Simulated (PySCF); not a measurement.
B(F)(Cl)(OEt) (C₂H₅BClFO), SMILES CCOB(F)Cl.

Coordinates come from a PBE-D3(BJ)/def2-SVP optimisation. This is a generated structure with no PubChem entry under its InChIKey; it may be hypothetical. The values are those of a single conformer.

Two levels are set side by side: PBE/def2-TZVP (PySCF) and PBE0/def2-TZVP (PySCF). Same geometry, gas phase. Differences are taken from unrounded values.

```
quantity                       PBE
---------------------------  -----
orbital gap (eV)              7.12
highest occupied level (eV)  -7.70
lowest empty level (eV)      -0.58
dipole moment (D)             2.49
mean polarisability (bohr³)   55.8
```

Task: These are the PBE values. What does PBE0 give? (An estimate is asked for; the answer gives what the named calculation found.)

Result: 
| quantity | PBE0 | PBE minus PBE0 |
|---|---|---|
| orbital gap (eV) | 9.66 | -2.54 |
| highest occupied level (eV) | -9.21 | 1.50 |
| lowest empty level (eV) | 0.46 | -1.04 |
| dipole moment (D) | 2.58 | -0.08 |
| mean polarisability (bohr³) | 53.4 | 2.4 |

PBE's occupied levels lie high since its potential decays too fast outside the molecule; exact exchange lowers them and widens the gap. PBE's more diffuse valence density responds more strongly to a field. Differences between two approximate levels are no errors against the true value.

Rough cost on one machine, each run with all the roots and properties that it gave: PBE0 against PBE within a factor of 2.
